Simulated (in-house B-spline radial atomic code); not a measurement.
Orbital energies and mean radii along the 27-electron series, configuration [Ar] 3d9. The effective charge is n√(-2ε), a non-relativistic measure. Computed with an all-electron radial atomic-structure program (B-spline basis): non-relativistic Hartree-Fock, average of the configuration, point nuclei.

For ions that NIST doesn't list, the configuration is carried over from the isoelectronic series.

This level leaves out relativity, spin-orbit splitting included, which matters for heavy ions.

```json
{"ion": "Bk70+", "Z": "97", "energy of 3p (Eh)": "-338.35", "mean radius of 3p (bohr)": "0.14763", "energy of 1s (Eh)": "-4322.79", "mean radius of 1s (bohr)": "0.015581", "energy of 2s (Eh)": "-904.63", "mean radius of 2s (bohr)": "0.064822", "energy of 3s (Eh)": "-348.79", "mean radius of 3s (bohr)": "0.15618", "effective charge of 3p": "78.04"}
{"ion": "Cf71+", "Z": "98", "energy of 3p (Eh)": "-347.11", "mean radius of 3p (bohr)": "0.14591", "energy of 1s (Eh)": "-4416.03", "mean radius of 1s (bohr)": "0.015421", "energy of 2s (Eh)": "-925.97", "mean radius of 2s (bohr)": "0.064131", "energy of 3s (Eh)": "-357.68", "mean radius of 3s (bohr)": "0.15439", "effective charge of 3p": "79.044"}
{"ion": "Es72+", "Z": "99", "energy of 3p (Eh)": "?", "mean radius of 3p (bohr)": "?", "energy of 1s (Eh)": "?", "mean radius of 1s (bohr)": "?", "energy of 2s (Eh)": "?", "mean radius of 2s (bohr)": "?", "energy of 3s (Eh)": "?", "mean radius of 3s (bohr)": "?", "effective charge of 3p": "?"}
{"ion": "Fm73+", "Z": "100", "energy of 3p (Eh)": "-364.96", "mean radius of 3p (bohr)": "0.14257", "energy of 1s (Eh)": "-4605.51", "mean radius of 1s (bohr)": "0.01511", "energy of 2s (Eh)": "-969.41", "mean radius of 2s (bohr)": "0.062792", "energy of 3s (Eh)": "-375.8", "mean radius of 3s (bohr)": "0.15093", "effective charge of 3p": "81.051"}
{"ion": "Md74+", "Z": "101", "energy of 3p (Eh)": "-374.06", "mean radius of 3p (bohr)": "0.14096", "energy of 1s (Eh)": "-4701.74", "mean radius of 1s (bohr)": "0.014959", "energy of 2s (Eh)": "-991.5", "mean radius of 2s (bohr)": "0.062143", "energy of 3s (Eh)": "-385.02", "mean radius of 3s (bohr)": "0.14926", "effective charge of 3p": "82.055"}
{"ion": "No75+", "Z": "102", "energy of 3p (Eh)": "-383.26", "mean radius of 3p (bohr)": "0.13939", "energy of 1s (Eh)": "-4798.98", "mean radius of 1s (bohr)": "0.014812", "energy of 2s (Eh)": "-1013.85", "mean radius of 2s (bohr)": "0.061508", "energy of 3s (Eh)": "-394.36", "mean radius of 3s (bohr)": "0.14763", "effective charge of 3p": "83.058"}
{"ion": "Lr76+", "Z": "103", "energy of 3p (Eh)": "-392.58", "mean radius of 3p (bohr)": "0.13785", "energy of 1s (Eh)": "-4897.22", "mean radius of 1s (bohr)": "0.014667", "energy of 2s (Eh)": "-1036.44", "mean radius of 2s (bohr)": "0.060885", "energy of 3s (Eh)": "-403.8", "mean radius of 3s (bohr)": "0.14603", "effective charge of 3p": "84.062"}
{"ion": "Rf77+", "Z": "104", "energy of 3p (Eh)": "-402.01", "mean radius of 3p (bohr)": "0.13635", "energy of 1s (Eh)": "-4996.46", "mean radius of 1s (bohr)": "0.014525", "energy of 2s (Eh)": "-1059.28", "mean radius of 2s (bohr)": "0.060275", "energy of 3s (Eh)": "-413.36", "mean radius of 3s (bohr)": "0.14447", "effective charge of 3p": "85.065"}
{"ion": "Db78+", "Z": "105", "energy of 3p (Eh)": "-411.54", "mean radius of 3p (bohr)": "0.13487", "energy of 1s (Eh)": "-5096.7", "mean radius of 1s (bohr)": "0.014386", "energy of 2s (Eh)": "-1082.38", "mean radius of 2s (bohr)": "0.059677", "energy of 3s (Eh)": "-423.03", "mean radius of 3s (bohr)": "0.14294", "effective charge of 3p": "86.069"}
{"ion": "Sg79+", "Z": "106", "energy of 3p (Eh)": "-421.19", "mean radius of 3p (bohr)": "0.13343", "energy of 1s (Eh)": "-5197.93", "mean radius of 1s (bohr)": "0.014249", "energy of 2s (Eh)": "-1105.72", "mean radius of 2s (bohr)": "0.05909", "energy of 3s (Eh)": "-432.81", "mean radius of 3s (bohr)": "0.14144", "effective charge of 3p": "87.072"}
{"ion": "Bh80+", "Z": "107", "energy of 3p (Eh)": "-430.95", "mean radius of 3p (bohr)": "0.13202", "energy of 1s (Eh)": "-5300.17", "mean radius of 1s (bohr)": "0.014115", "energy of 2s (Eh)": "-1129.32", "mean radius of 2s (bohr)": "0.058515", "energy of 3s (Eh)": "-442.7", "mean radius of 3s (bohr)": "0.13997", "effective charge of 3p": "88.075"}
{"ion": "Hs81+", "Z": "108", "energy of 3p (Eh)": "?", "mean radius of 3p (bohr)": "?", "energy of 1s (Eh)": "?", "mean radius of 1s (bohr)": "?", "energy of 2s (Eh)": "?", "mean radius of 2s (bohr)": "?", "energy of 3s (Eh)": "?", "mean radius of 3s (bohr)": "?", "effective charge of 3p": "?"}
{"ion": "Mt82+", "Z": "109", "energy of 3p (Eh)": "-450.81", "mean radius of 3p (bohr)": "0.12929", "energy of 1s (Eh)": "-5507.65", "mean radius of 1s (bohr)": "0.013854", "energy of 2s (Eh)": "-1177.26", "mean radius of 2s (bohr)": "0.057398", "energy of 3s (Eh)": "-462.82", "mean radius of 3s (bohr)": "0.13713", "effective charge of 3p": "90.081"}
{"ion": "Ds83+", "Z": "110", "energy of 3p (Eh)": "-460.9", "mean radius of 3p (bohr)": "0.12796", "energy of 1s (Eh)": "-5612.89", "mean radius of 1s (bohr)": "0.013728", "energy of 2s (Eh)": "-1201.6", "mean radius of 2s (bohr)": "0.056855", "energy of 3s (Eh)": "-473.04", "mean radius of 3s (bohr)": "0.13575", "effective charge of 3p": "91.084"}
{"ion": "Rg84+", "Z": "111", "energy of 3p (Eh)": "-471.11", "mean radius of 3p (bohr)": "0.12666", "energy of 1s (Eh)": "-5719.12", "mean radius of 1s (bohr)": "0.013603", "energy of 2s (Eh)": "-1226.2", "mean radius of 2s (bohr)": "0.056323", "energy of 3s (Eh)": "-483.38", "mean radius of 3s (bohr)": "0.13439", "effective charge of 3p": "92.087"}
{"ion": "Cn85+", "Z": "112", "energy of 3p (Eh)": "-481.43", "mean radius of 3p (bohr)": "0.12539", "energy of 1s (Eh)": "-5826.36", "mean radius of 1s (bohr)": "0.013481", "energy of 2s (Eh)": "-1251.04", "mean radius of 2s (bohr)": "0.0558", "energy of 3s (Eh)": "-493.83", "mean radius of 3s (bohr)": "0.13307", "effective charge of 3p": "93.09"}
{"ion": "Fl87+", "Z": "114", "energy of 3p (Eh)": "-502.39", "mean radius of 3p (bohr)": "0.12292", "energy of 1s (Eh)": "-6043.84", "mean radius of 1s (bohr)": "0.013243", "energy of 2s (Eh)": "-1301.49", "mean radius of 2s (bohr)": "0.054783", "energy of 3s (Eh)": "-515.06", "mean radius of 3s (bohr)": "0.13049", "effective charge of 3p": "95.095"}
{"ion": "Mc88+", "Z": "115", "energy of 3p (Eh)": "-513.04", "mean radius of 3p (bohr)": "0.12173", "energy of 1s (Eh)": "-6154.08", "mean radius of 1s (bohr)": "0.013127", "energy of 2s (Eh)": "-1327.08", "mean radius of 2s (bohr)": "0.054288", "energy of 3s (Eh)": "-525.84", "mean radius of 3s (bohr)": "0.12924", "effective charge of 3p": "96.098"}
{"ion": "Lv89+", "Z": "116", "energy of 3p (Eh)": "-523.8", "mean radius of 3p (bohr)": "0.12055", "energy of 1s (Eh)": "-6265.32", "mean radius of 1s (bohr)": "0.013013", "energy of 2s (Eh)": "-1352.93", "mean radius of 2s (bohr)": "0.053802", "energy of 3s (Eh)": "-536.73", "mean radius of 3s (bohr)": "0.12802", "effective charge of 3p": "97.1"}
{"ion": "Ts90+", "Z": "117", "energy of 3p (Eh)": "?", "mean radius of 3p (bohr)": "?", "energy of 1s (Eh)": "?", "mean radius of 1s (bohr)": "?", "energy of 2s (Eh)": "?", "mean radius of 2s (bohr)": "?", "energy of 3s (Eh)": "?", "mean radius of 3s (bohr)": "?", "effective charge of 3p": "?"}
{"ion": "Og91+", "Z": "118", "energy of 3p (Eh)": "-545.66", "mean radius of 3p (bohr)": "0.11827", "energy of 1s (Eh)": "-6490.79", "mean radius of 1s (bohr)": "0.012792", "energy of 2s (Eh)": "-1405.37", "mean radius of 2s (bohr)": "0.052856", "energy of 3s (Eh)": "-558.85", "mean radius of 3s (bohr)": "0.12563", "effective charge of 3p": "99.105"}
```

(1) Fill in the row of Es72+.

(2) Fill in the row of Hs81+.

(3) Fill in the row of Ts90+.

(4) How does the screening of 3p change?

## Answers

(1) energy of 3p (Eh): -355.98; mean radius of 3p (bohr): 0.14422; energy of 1s (Eh): -4510.27; mean radius of 1s (bohr): 0.015264; energy of 2s (Eh): -947.56; mean radius of 2s (bohr): 0.063454; energy of 3s (Eh): -366.68; mean radius of 3s (bohr): 0.15264; effective charge of 3p: 80.048.

(2) energy of 3p (Eh): -440.83; mean radius of 3p (bohr): 0.13064; energy of 1s (Eh): -5403.41; mean radius of 1s (bohr): 0.013984; energy of 2s (Eh): -1153.16; mean radius of 2s (bohr): 0.057951; energy of 3s (Eh): -452.71; mean radius of 3s (bohr): 0.13853; effective charge of 3p: 89.078.

(3) energy of 3p (Eh): -534.68; mean radius of 3p (bohr): 0.1194; energy of 1s (Eh): -6377.55; mean radius of 1s (bohr): 0.012902; energy of 2s (Eh): -1379.02; mean radius of 2s (bohr): 0.053325; energy of 3s (Eh): -547.73; mean radius of 3s (bohr): 0.12681; effective charge of 3p: 98.103.

(4) Z less the effective charge goes from 18.96 at Z = 97 to 18.89 at Z = 118.

Timing: 21 timed runs behind this needed 0.03 to 0.1 s of wall time each (median 0.05 s), on one thread (processor not recorded).
